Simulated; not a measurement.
Born–Oppenheimer molecular dynamics of AlF$_{4}$ (5 atoms, charge -1, multiplicity 1). It starts from a relaxed structure.

Method: RKS PBE/STO-3G.

```
ensemble        : NVT, Nosé–Hoover chain
time step       : 1 fs
steps asked     : 250
set temperature : 300 K
thermostat      : time constant 100 fs, chain length 3
seed            : 526135
```

Frames 20 fs apart, positions in Å, forces in eV/Å.

Velocities at 0 fs (Å/ps):

```
F -2.22 3.08 -0.58
F -1.05 -2.74 -2.58
Al 4.84 -0.41 3.81
F -3.96 1.10 -3.75
F 0.37 -0.86 1.49
```

```xyz
5
Properties=species:S:1:pos:R:3:forces:R:3 time_fs=0 energy_less_start_eV=0.000 T=300
F 0.313 -0.221 -1.645 0.01 0.00 -0.02
F 1.184 1.001 0.670 0.01 0.01 0.00
Al 0.000 0.000 0.000 0.00 0.00 0.00
F -1.518 0.716 0.191 -0.01 0.01 0.00
F 0.021 -1.496 0.785 0.00 -0.02 0.01
5
Properties=species:S:1:pos:R:3:forces:R:3 time_fs=20 energy_less_start_eV=0.035 T=212
F 0.274 -0.164 -1.631 0.16 -0.23 -0.17
F 1.224 0.996 0.657 -0.48 -0.35 -0.09
Al -0.003 -0.015 0.023 0.43 0.33 0.09
F -1.526 0.706 0.122 -0.07 0.01 0.29
F 0.032 -1.516 0.819 -0.04 0.24 -0.13
5
Properties=species:S:1:pos:R:3:forces:R:3 time_fs=40 energy_less_start_eV=0.053 T=172
F 0.266 -0.148 -1.638 0.19 -0.23 0.10
F 1.217 0.963 0.653 0.39 0.40 0.36
Al 0.014 -0.011 0.032 -1.03 0.04 -0.78
F -1.540 0.697 0.108 0.47 -0.18 0.33
F 0.037 -1.497 0.832 -0.01 -0.03 -0.01
5
Properties=species:S:1:pos:R:3:forces:R:3 time_fs=60 energy_less_start_eV=0.052 T=194
F 0.294 -0.178 -1.655 0.06 -0.13 -0.32
F 1.230 0.965 0.689 -0.82 -0.41 -0.47
Al -0.022 0.000 -0.017 1.53 0.11 0.92
F -1.529 0.683 0.158 -0.66 0.36 0.12
F 0.035 -1.469 0.832 -0.11 0.07 -0.25
5
Properties=species:S:1:pos:R:3:forces:R:3 time_fs=80 energy_less_start_eV=0.083 T=145
F 0.335 -0.232 -1.687 -0.13 0.17 0.65
F 1.174 0.956 0.685 0.92 0.88 0.39
Al 0.019 0.016 -0.020 -1.87 -0.32 -0.78
F -1.555 0.701 0.232 1.04 -0.30 -0.32
F 0.019 -1.448 0.797 0.04 -0.43 0.06
5
Properties=species:S:1:pos:R:3:forces:R:3 time_fs=100 energy_less_start_eV=0.103 T=133
F 0.357 -0.264 -1.648 -0.09 0.09 -0.45
F 1.178 1.031 0.690 -0.87 -0.73 -0.67
Al -0.031 0.009 -0.041 2.24 0.02 1.26
F -1.492 0.706 0.262 -1.26 0.59 -0.06
F 0.001 -1.486 0.754 -0.02 0.03 -0.08
5
Properties=species:S:1:pos:R:3:forces:R:3 time_fs=120 energy_less_start_eV=0.132 T=113
F 0.359 -0.272 -1.633 -0.10 0.21 0.48
F 1.124 1.059 0.631 1.28 0.84 0.72
Al 0.035 -0.003 0.025 -2.48 -0.40 -1.26
F -1.518 0.761 0.259 1.15 -0.68 -0.24
F -0.015 -1.544 0.707 0.14 0.02 0.29
5
Properties=species:S:1:pos:R:3:forces:R:3 time_fs=140 energy_less_start_eV=0.184 T=25
F 0.342 -0.247 -1.583 0.03 -0.08 -0.79
F 1.168 1.121 0.625 -0.99 -1.28 -0.32
Al -0.029 -0.023 0.025 2.64 0.21 0.80
F -1.457 0.750 0.222 -1.65 0.57 0.23
F -0.013 -1.592 0.701 -0.04 0.58 0.08
5
Properties=species:S:1:pos:R:3:forces:R:3 time_fs=160 energy_less_start_eV=0.162 T=130
F 0.326 -0.224 -1.619 0.02 0.01 0.39
F 1.143 1.044 0.618 1.47 1.05 0.94
Al 0.043 -0.014 0.050 -2.94 -0.32 -1.65
F -1.525 0.755 0.203 1.29 -0.73 0.02
F -0.005 -1.555 0.728 0.15 -0.01 0.31
5
Properties=species:S:1:pos:R:3:forces:R:3 time_fs=180 energy_less_start_eV=0.142 T=248
F 0.312 -0.203 -1.652 0.00 -0.06 -0.48
F 1.223 1.003 0.699 -1.33 -0.91 -0.80
Al -0.038 0.002 -0.029 3.03 -0.11 1.46
F -1.504 0.687 0.195 -1.60 0.77 0.14
F 0.023 -1.489 0.799 -0.10 0.32 -0.33
5
Properties=species:S:1:pos:R:3:forces:R:3 time_fs=200 energy_less_start_eV=0.195 T=148
F 0.296 -0.186 -1.712 -0.01 0.11 0.81
F 1.197 0.890 0.713 1.37 1.40 0.56
Al 0.033 0.021 -0.025 -2.83 -0.34 -1.16
F -1.583 0.671 0.191 1.50 -0.36 -0.27
F 0.043 -1.405 0.844 -0.04 -0.82 0.05
5
Properties=species:S:1:pos:R:3:forces:R:3 time_fs=220 energy_less_start_eV=0.157 T=263
F 0.279 -0.158 -1.685 0.05 -0.10 -0.23
F 1.256 0.917 0.729 -1.19 -0.40 -0.88
Al -0.033 0.010 -0.043 2.51 -0.07 1.41
F -1.538 0.648 0.151 -1.17 0.66 0.12
F 0.049 -1.422 0.866 -0.20 -0.10 -0.41
```

Of the whole run (250 fs, mean temperature of the second half 303 K): The conserved energy stayed within 0.24 meV per atom of its start (net change 0.19 meV per atom), so the integration is sound. A run of 0.25 ps of so small a system gives no equilibrium averages. Limits of this set-up: minimal basis, an anion without diffuse functions.

Time of the run: 2.7 min on 1 thread of Arm Neoverse V2 (shared host), peak memory 0.075 GiB.
